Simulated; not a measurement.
Q: The mean radii <r> (bohr) of the occupied orbitals of an atom or ion are listed with their occupations. All-electron calculation, Dirac Kohn-Sham, BLYP, spin-unpolarised, spherical densities, finite nucleus; Fermi nuclear charge, rms radius of each element as measured or else 0.836 A^(1/3) + 0.57 fm. Program: a radial shooting solver on a logarithmic mesh with Libxc functionals.

orbital  occ.      <r>
1s1/2       2  0.01106
2s1/2       2  0.04547
2p1/2       2  0.03592
2p3/2       4  0.04809
3s1/2       2   0.1195
3p1/2       2   0.1111
3p3/2       4   0.1328
3d3/2       4   0.1136
3d5/2       6   0.1197
4s1/2       2   0.2570
4p1/2       2   0.2531
4p3/2       4   0.2937
4d3/2       4   0.2862
4d5/2       6   0.2974
4f5/2       6   0.2781
4f7/2       8   0.2835
5s1/2       2   0.5161
5p1/2       2   0.5283
5p3/2       4   0.6118
5d3/2       4   0.6597
5d5/2       6   0.6871
6s1/2       2    1.115
6p1/2       2    1.223
6p3/2       4    1.497
5f5/2       6   0.8901
5f7/2       8   0.9173
7s1/2       2    3.175
6d3/2       3    2.475

Name the element and its charge. Open shells, if any, fill j = l - 1/2 first.

A: Z = 105, dubnium, charge 0: Db in [Rn] 5f14 6d3 7s2. The 1s radius gives Z: for a bare nucleus <r> = (2 gamma + 1)/(2Z) with gamma = sqrt(1 - (Z/c)^2), 0.01088 bohr for Z = 105, and screening makes it slightly larger (0.01106 here). The occupations add up to 105, and the charge is Z minus that.

Run time: the run behind this took 0.21 s of wall time on one thread (processor not recorded).
